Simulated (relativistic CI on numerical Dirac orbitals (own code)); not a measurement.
## Radial parameters of Lr LXXXVII

These numbers are calculated, not measured: Dirac-Coulomb-Breit CI, KLI orbitals optimised for each configuration, QED by a radiative potential, unscaled Slater integrals (own radial code, finite nucleus).

Slater integrals F^k, G^k are unscaled and averaged over j, outside the closed core [Ne]; ζ comes from projecting the Hamiltonian with its Breit term on Σ l·s of the shell.

- 3s²3p⁵: ζ(3p) = 9.9302e+06 cm⁻¹; <r>(3p) = 0.12, <r^2>(3p) = 0.01688 (bohr units).
- 3s²3p⁴3d: F^2(3p,3p) = 788840, ζ(3p) = 9.9296e+06, F^2(3p,3d) = 806990, G^1(3p,3d) = 847470, G^3(3p,3d) = 566790, ζ(3d) = 1.1698e+06 cm⁻¹; <r>(3p) = 0.1201, <r^2>(3p) = 0.01689, <r>(3d) = 0.1096, <r^2>(3d) = 0.01389 (bohr units).
- 3s3p⁵3d: G^1(3s,3p) = 1.03e+06, ζ(3p) = 9.9317e+06, G^2(3s,3d) = 704950, F^2(3p,3d) = 806860, G^1(3p,3d) = 847360, G^3(3p,3d) = 566700, ζ(3d) = 1.1739e+06 cm⁻¹; <r>(3s) = 0.117, <r^2>(3s) = 0.0158, <r>(3p) = 0.1201, <r^2>(3p) = 0.0169, <r>(3d) = 0.1097, <r^2>(3d) = 0.01389 (bohr units).

Averages of the first 10 configurations, taken without configuration mixing, which lowers the lowest level and can move excited configurations by several eV; other configurations of the list can lie among them:

```
Configuration  Parity  States  Average energy above the lowest level (eV)
       3s²3p⁵     odd       6                                       617.3
     3s²3p⁴3d    even     150                                      1833.4
        3s3p⁶    even       2                                      2218.9
      3s3p⁵3d     odd     120                                      3419.2
     3s3p⁴3d²    even    1350                                      4632.9
        3p⁶3d    even      10                                      5041.3
   3s²3p³3d4p    even    1200                                      8058.0
     3s²3p⁴4s    even      30                                      6216.0
     3s²3p⁴4p     odd      90                                      6842.6
    3s3p⁴3d4s    even     600                                      9007.9
```

Timing: the run behind this needed 2.4 s of wall time on one thread of Intel Xeon Platinum 8375C (Ice Lake). The host was shared with other jobs.
